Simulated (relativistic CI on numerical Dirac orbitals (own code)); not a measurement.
# Level scheme of Ra32+

Computed by Dirac-Coulomb-Breit CI, KLI orbitals optimised for each configuration, model QED (radiative potential, 1s self-energy scaled to tabulated hydrogen-like ionisation energies), unscaled Slater integrals (own radial code, finite nucleus).

CI space (outside the closed core [Ar] 3d10): 4s2 4p6 4d10 4f10, 4s2 4p6 4d10 4f9 5s, 4s2 4p6 4d9 4f11, 4s2 4p6 4d10 4f8 5s2, 4s2 4p6 4d8 4f12, 4s2 4p5 4d10 4f11, 4s 4p6 4d10 4f11, 4s2 4p4 4d10 4f12, 4s2 4p6 4d10 4f9 6s, 4p6 4d10 4f12, 4s 4p6 4d9 4f12, 4s 4p5 4d10 4f12. Levels of other configurations are missing.

The lowest level is 4s2 4p6 4d10 4f10 5I_8, with 67 % of that term; Hund's rules for 4s2 4p6 4d10 4f10 give 5I with J = 8, in agreement.

| No. | Configuration | Term | J | E (eV) | % | Landé g |
| --- | --- | --- | --- | --- | --- | --- |
| 1 | 4s2 4p6 4d10 4f10 | 5I | 8 | 0.0000 | 67 | 1.199 |
| 2 | 4s2 4p6 4d10 4f10 | 3G | 5 | 5.2445 | 46 | 1.190 |
| 3 | 4s2 4p6 4d10 4f10 | 3D | 2 | 6.1879 | 30 | 1.216 |
| 4 | 4s2 4p6 4d10 4f10 | 3H | 6 | 7.5360 | 45 | 1.152 |
| 5 | 4s2 4p6 4d10 4f10 | 5I | 7 | 7.7380 | 84 | 1.149 |
| 6 | 4s2 4p6 4d10 4f10 | 3F | 4 | 9.2623 | 44 | 1.199 |
| 7 | 4s2 4p6 4d10 4f10 | 3F | 4 | 10.1511 | 31 | 1.059 |
| 8 | 4s2 4p6 4d10 4f10 | 3K | 8 | 11.5436 | 29 | 1.094 |
| 9 | 4s2 4p6 4d10 4f10 | 5I | 5 | 12.2302 | 33 | 1.102 |
| 10 | 4s2 4p6 4d10 4f10 | 5S | 2 | 12.5696 | 33 | 1.428 |
| 11 | 4s2 4p6 4d10 4f10 | 3G | 4 | 13.0700 | 34 | 1.072 |
| 12 | 4s2 4p6 4d10 4f10 | 5G | 6 | 13.1532 | 55 | 1.216 |
| 13 | 4s2 4p6 4d10 4f10 | 5F | 3 | 13.8694 | 54 | 1.231 |
| 14 | 4s2 4p6 4d10 4f10 | 3D | 1 | 14.0473 | 50 | 0.494 |
| 15 | 4s2 4p6 4d10 4f10 | 3F | 2 | 14.9359 | 43 | 1.013 |
| 16 | 4s2 4p6 4d10 4f10 | 3L | 9 | 14.9485 | 82 | 1.089 |
| 17 | 4s2 4p6 4d10 4f10 | 5G | 5 | 15.0867 | 44 | 1.245 |
| 18 | 4s2 4p6 4d10 4f10 | 3K | 7 | 15.9622 | 40 | 1.042 |
| 19 | 4s2 4p6 4d10 4f10 | 5D | 4 | 16.6332 | 28 | 1.101 |
| 20 | 4s2 4p6 4d10 4f10 | 3F | 3 | 16.8171 | 39 | 1.048 |
| 21 | 4s2 4p6 4d10 4f10 | 3M | 10 | 17.4732 | 90 | 1.085 |
| 22 | 4s2 4p6 4d10 4f10 | 3H | 6 | 18.0687 | 34 | 1.029 |
| 23 | 4s2 4p6 4d10 4f10 | 1H | 5 | 18.9904 | 26 | 1.004 |
| 24 | 4s2 4p6 4d10 4f10 | 3H | 6 | 19.0771 | 32 | 1.084 |
| 25 | 4s2 4p6 4d10 4f10 | 5D | 3 | 19.2460 | 35 | 1.260 |
| 26 | 4s2 4p6 4d10 4f10 | 3P | 0 | 19.3939 | 65 |  |
| 27 | 4s2 4p6 4d10 4f10 | 5F | 2 | 20.4020 | 31 | 1.202 |
| 28 | 4s2 4p6 4d10 4f10 | 1G | 4 | 20.4698 | 37 | 0.979 |
| 29 | 4s2 4p6 4d10 4f10 | 1L | 8 | 20.5694 | 43 | 1.016 |
| 30 | 4s2 4p6 4d10 4f10 | 3I | 6 | 20.7808 | 38 | 1.040 |
| 31 | 4s2 4p6 4d10 4f10 | 3G | 5 | 20.9998 | 28 | 1.106 |
| 32 | 4s2 4p6 4d10 4f10 | 3P | 1 | 21.7040 | 61 | 1.227 |
| 33 | 4s2 4p6 4d10 4f10 | 1K | 7 | 21.7492 | 41 | 1.047 |
| 34 | 4s2 4p6 4d10 4f10 | 3G | 3 | 22.2729 | 40 | 0.968 |
| 35 | 4s2 4p6 4d10 4f10 | 1G | 4 | 22.3437 | 26 | 1.044 |
| 36 | 4s2 4p6 4d10 4f10 | 5F | 2 | 22.4333 | 29 | 0.866 |
| 37 | 4s2 4p6 4d10 4f10 | 3F | 2 | 22.6298 | 44 | 0.976 |
| 38 | 4s2 4p6 4d10 4f10 | 3K | 8 | 22.7650 | 34 | 1.019 |
| 39 | 4s2 4p6 4d10 4f10 | 3G | 4 | 23.8943 | 27 | 1.076 |
| 40 | 4s2 4p6 4d10 4f10 | 3I | 7 | 23.9696 | 43 | 1.026 |
| 41 | 4s2 4p6 4d10 4f10 | 5G | 2 | 24.2907 | 26 | 1.136 |
| 42 | 4s2 4p6 4d10 4f10 | 5G | 4 | 24.3605 | 61 | 1.171 |
| 43 | 4s2 4p6 4d10 4f10 | 3G | 3 | 24.5154 | 32 | 1.029 |
| 44 | 4s2 4p6 4d10 4f10 | 5D | 1 | 24.5582 | 51 | 1.171 |
| 45 | 4s2 4p6 4d10 4f10 | 3H | 5 | 25.0937 | 54 | 1.043 |
| 46 | 4s2 4p6 4d10 4f10 | 3M | 9 | 25.1991 | 82 | 1.024 |
| 47 | 4s2 4p6 4d10 4f10 | 3G | 4 | 25.3762 | 31 | 1.092 |
| 48 | 4s2 4p6 4d10 4f10 | 3K | 6 | 25.5357 | 47 | 1.005 |
| 49 | 4s2 4p6 4d10 4f10 | 3P | 0 | 25.6687 | 62 |  |
| 50 | 4s2 4p6 4d10 4f10 | 5D | 3 | 27.0266 | 46 | 1.196 |
| 51 | 4s2 4p6 4d10 4f10 | 3F | 2 | 27.2422 | 39 | 0.969 |
| 52 | 4s2 4p6 4d10 4f10 | 3K | 7 | 27.5958 | 52 | 0.983 |
| 53 | 4s2 4p6 4d10 4f10 | 3I | 5 | 27.6194 | 43 | 0.988 |
| 54 | 4s2 4p6 4d10 4f10 | 3K | 8 | 28.0574 | 46 | 1.055 |
| 55 | 4s2 4p6 4d10 4f10 | 3F | 4 | 28.5979 | 47 | 1.037 |
| 56 | 4s2 4p6 4d10 4f10 | 3H | 5 | 28.7287 | 47 | 1.055 |
| 57 | 4s2 4p6 4d10 4f10 | 3I | 6 | 29.1040 | 52 | 1.060 |
| 58 | 4s2 4p6 4d10 4f10 | 3G | 3 | 29.7739 | 51 | 0.920 |
| 59 | 4s2 4p6 4d10 4f10 | 3P | 2 | 30.1621 | 36 | 1.280 |
| 60 | 4s2 4p6 4d10 4f10 | 3G | 4 | 30.9472 | 37 | 1.032 |
| 61 | 4s2 4p6 4d10 4f10 | 1I | 6 | 31.0387 | 45 | 1.019 |
| 62 | 4s2 4p6 4d10 4f10 | 1N | 10 | 31.0849 | 90 | 1.005 |
| 63 | 4s2 4p6 4d10 4f10 | 3H | 5 | 31.4002 | 53 | 1.067 |
| 64 | 4s2 4p6 4d10 4f10 | 3M | 8 | 31.4478 | 36 | 0.987 |
| 65 | 4s2 4p6 4d10 4f10 | 3D | 1 | 31.7720 | 50 | 0.555 |
| 66 | 4s2 4p6 4d10 4f10 | 1D | 2 | 31.8158 | 34 | 0.985 |
| 67 | 4s2 4p6 4d10 4f10 | 3F | 3 | 32.2106 | 51 | 1.020 |
| 68 | 4s2 4p6 4d10 4f10 | 3K | 6 | 32.4245 | 54 | 0.994 |
| 69 | 4s2 4p6 4d10 4f10 | 3G | 4 | 32.4282 | 33 | 0.992 |
| 70 | 4s2 4p6 4d10 4f10 | 3H | 4 | 33.1793 | 37 | 0.990 |

Energies count from the lowest computed level.

The mean weight of the leading LS term, summed over parents, in these 70 levels is 45 %, and that of the leading jj configuration (from the same eigenvectors) 72 %, so jj coupling describes them better and the LS labels are nominal.

At this charge energies of transitions that change n are usually good to better than 1 %, and those within a shell (Δn = 0) to a few per cent. Terms inside the open d or f shell come out 10 to 20 % too wide with unscaled integrals.

LS names give the leading component of a level, which can be under half, so a name can repeat, a term be missing and a line seem to break the LS rules.

The run behind this took 2.3 s of wall time on one thread (processor not recorded).
